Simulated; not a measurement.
Reactions of CH4FGaSe (`[CH3][Ga]([F])[SeH]`).

Computed with an electronic-structure code on PBE0-D4/def2-TZVP structures; ΔE is electronic, products minus reactants. CCSD(T)/CBS adds triple-zeta CCSD(T) − MP2 to the extrapolated MP2 energy (def2 sets, frozen cores). This one scheme is used for every species, atoms too. Open shells (•) are unrestricted, without spin–orbit coupling. Spin–orbit coupling would lower the free atoms: a little for C, F; clearly for Ga, Se. def2 core potentials past Kr. Bonds to Ga, I, Se, Sn are less sure, by a few kJ/mol each and by 10 to 20 or more in all where they break to atoms, as the def2 sets lack core-valence functions. Scalar relativity is left out up to krypton. Each species was taken in one conformer, which may not be the lowest.

(1) Order these by ΔE at CCSD(T)/CBS, lowest first. (An estimate is asked.)
A. `[CH3][Ga]([F])[SeH]` + `[Cl][SnH2][Cl]` → `[Cl][SnH]([Cl])[SeH]` + `[CH3][GaH][F]`
B. `[CH3][Ga]([F])[SeH]` + CH₄ → `[CH3][Ga]([CH3])[SeH]` + H–F
C. `[CH3][Ga]([F])[SeH]` → `[CH2]` (triplet) + `[F][GaH][SeH]`
D. `[CH3][Ga]([F])[SeH]` → C• + F• + Ga• + 4 H• + Se•
E. `[CH3][Ga]([F])[SeH]` + H₂S → `[CH3][Ga]([F])[SH]` + H₂Se
F. `[CH3][Ga]([F])[SeH]` + HI → `[CH3][Ga]([F])[I]` + H₂Se
G. `[CH3][Ga]([F])[SeH]` → F• + `[CH3][Ga][SeH]`•
H. `[CH3][Ga]([F])[SeH]` + H₂Se → `[SeH][SeH]` + `[CH3][GaH][F]`

Largest T1 diagnostic: 0.013, for Ga•.

Results:

(1) F (-6.3 kcal/mol), E (+3.7 kcal/mol), A (+6.9 kcal/mol), B (+24.5 kcal/mol), H (+27.4 kcal/mol), C (+115.3 kcal/mol), G (+135.4 kcal/mol), D (+634.9 kcal/mol).

Wall-clock times of runs on species here (2 to 11 atoms): PBE0-D4/def2-TZVP relaxation (16 runs), 0.6 s to 2 min each on 2 to 4 threads, plus one NVIDIA H100 GPU for one of the runs; PBE0-D4/def2-TZVP vibrational analysis (16 runs), 1.2 s to 3.7 min each on 2 to 4 threads, plus one NVIDIA H100 GPU for one of the runs. They ran on various AMD EPYC and Arm Neoverse processors (where recorded). Some hosts and some GPUs were shared with other jobs. The program was a development build.
